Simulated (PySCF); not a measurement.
ethylmethylamine (C3H9N), singlet, at a GFN2-xTB geometry; HF/6-31G, IEF-PCM(water) in PySCF.

A correct input:

The PySCF input:
```python
from pyscf import gto, scf, solvent

mol = gto.M(
    atom='''
C    -1.873852   -0.084499    0.257477
C    -0.476944   -0.525002   -0.155554
N     0.482265    0.534729    0.093685
C     1.838225    0.165589   -0.249597
H    -2.132855    0.840785   -0.249683
H    -2.602713   -0.847502   -0.003048
H    -1.919139    0.086098    1.331324
H    -0.211718   -1.461788    0.370072
H    -0.457995   -0.733703   -1.230184
H     0.438470    0.802092    1.073568
H     2.503164    0.994260   -0.012894
H     1.886784   -0.023885   -1.322570
H     2.195580   -0.735988    0.273658
''',
    basis='6-31g',
    charge=0,
    spin=0,
    verbose=3,
)

mf = scf.RHF(mol)
mf = mf.PCM()
mf.with_solvent.method = 'IEF-PCM'
mf.with_solvent.eps = 78.3553
mf.kernel()
```

It converges to -173.20527 Eh.

Edit:
```diff
 mf = mf.PCM()
-mf.with_solvent.method = 'IEF-PCM'
+mf.with_solvent.method = 'IEFPCM-SMD'
 mf.with_solvent.eps = 78.3553
```

**Question.** What happens when this is run?

**Answer.** The model's name is misspelt. The run stops with an error: `RuntimeError: Unknown implicit solvent model: IEFPCM-SMD`.

Edit:
```diff
 mf.with_solvent.method = 'IEF-PCM'
-mf.with_solvent.eps = 78.3553
+mf.with_solvent.eps = 1.78
 mf.kernel()
```

**Question.** Predict the outcome of the edited job.

**Answer.** The optical dielectric constant of water was typed for the static one. The run ends without an error, but with the wrong result: -173.20066 Eh against -173.20527 Eh for the correct input (2.90 kcal/mol).
